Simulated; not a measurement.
A nudged elastic band was laid between two geometries of C2H7FSSi2 (13 atoms, charge 0, multiplicity 1).

Method: RKS PBE0-D4/6-31G*.

```json
{
  "movable images": "7",
  "climbing image": "yes",
  "spring": "5.0 eV/Å²",
  "optimiser": "quadratic models (default)",
  "start path": "through a guess of the saddle point",
  "force threshold": "0.05 eV/Å",
  "iteration limit": "60",
  "end points": "relaxed"
}
```

Image 0:

```xyz
13
Properties=species:S:1:pos:R:3
C -1.833 -1.223 -0.406
Si -0.025 -1.112 0.026
F 0.162 -1.154 1.635
C 0.690 0.531 -0.569
Si 1.422 1.786 0.646
S 0.629 0.800 -2.181
H -2.265 -2.173 -0.073
H -2.396 -0.408 0.063
H -1.959 -1.147 -1.491
H 0.784 -2.215 -0.555
H 0.373 2.149 1.640
H 1.885 2.990 -0.090
H 2.553 1.141 1.369
```

Image 8:

```xyz
13
Properties=species:S:1:pos:R:3
C -1.728 -1.127 -0.460
Si 0.013 -1.067 0.186
F -0.010 -1.038 1.810
C 0.841 0.521 -0.409
Si 0.765 2.032 0.702
S 0.965 0.567 -2.118
H -2.255 -2.014 -0.093
H -2.287 -0.241 -0.142
H -1.718 -1.152 -1.553
H 0.856 -2.217 -0.224
H 1.242 1.754 2.089
H 1.446 3.235 0.138
H 1.891 0.711 0.089
```

**Question.** What changes between the two ends?

**Answer.** Bonds formed: C4–H13.

**Question.** Give the energies along the band, and the barrier.

**Answer.** It converged. The highest image is number 7 of 0 to 8, 160.5 kJ/mol above the first end and 3.9 kJ/mol above the last; the last end lies 156.6 kJ/mol above the first. A vibrational analysis at the climbing image gives one clearly imaginary mode, 590i cm⁻¹: a first-order saddle point.

```tsv
image	path coordinate (Å)	energy (kJ/mol)	C4–H13 (Å)
0	0.00	0.0	2.76
1	0.36	0.4	2.74
2	0.71	1.5	2.72
3	1.07	6.6	2.59
4	1.43	25.1	2.38
5	1.79	63.7	2.09
6	2.14	124.8	1.72
7	2.50	160.5	1.32
8	2.93	156.6	1.18
```

**Question.** What is the geometry of the highest image?

**Answer.** 
```xyz
13
Properties=species:S:1:pos:R:3
C -1.741 -1.141 -0.439
Si 0.020 -1.051 0.150
F 0.033 -1.036 1.776
C 0.783 0.562 -0.462
Si 0.928 2.004 0.658
S 0.951 0.524 -2.151
H -2.242 -2.030 -0.042
H -2.301 -0.258 -0.111
H -1.771 -1.179 -1.531
H 0.881 -2.174 -0.288
H 0.946 1.752 2.117
H 1.603 3.233 0.175
H 1.929 0.758 0.163
```

**Question.** What are the harmonic wavenumbers there?

**Answer.** 590i, 52, 114, 117, 156, 174, 237, 273, 372, 419, 480, 573, 618, 682, 758, 783, 835, 852, 885, 918, 926, 970, 1069, 1326, 1480, 1485, 1782, 2276, 2307, 2324, 3081, 3166, 3187 cm⁻¹.

The band took 13 iterations and about 5 core-minutes.

The run took 2.7 min on 2 threads of AMD EPYC 9R45 96-Core Processor (Zen 5) (shared host), peak memory 0.32 GiB.
